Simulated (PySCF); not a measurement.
Ds⁸²⁺: ionisation energy

Ds⁸²⁺ [Ar] 3d10 → Ds⁸³⁺ [Ar] 3d9 [3d3/2^4 3d5/2^5, M_J = 5/2], as a difference of total energies. Calculation: PySCF 2.14, in an uncontracted even-tempered set (14 s from 35 bohr⁻², ratio 2.8; 13 p from 45 bohr⁻², ratio 2.8; 8 d from 45 bohr⁻², ratio 2.8; 3 f from 160 bohr⁻², ratio 3); the two-component X2C-1e Hamiltonian. Correlated levels: [Ne] frozen; the 58 highest virtual spinors dropped. "Screened" scales the spin-orbit matrix elements by Boettger's factors to mimic the two-electron term; Breit and QED terms are absent.

```json
{"method": "GHF (spin-free)", "ionisation energy (eV)": "11910.8"}
{"method": "GMP2 (spin-free)", "ionisation energy (eV)": "11912.3"}
{"method": "GHF (screened spin-orbit)", "ionisation energy (eV)": "11731.8"}
{"method": "GMP2 (screened spin-orbit)", "ionisation energy (eV)": "11733.3"}
```

Breit and QED terms and the two-electron picture change are absent.

The spin-free rows lack the spin-orbit shift.

For comparison: 11730 ± 170 eV (theoretical estimate listed by NIST; NIST Atomic Spectra Database, ionization energies).
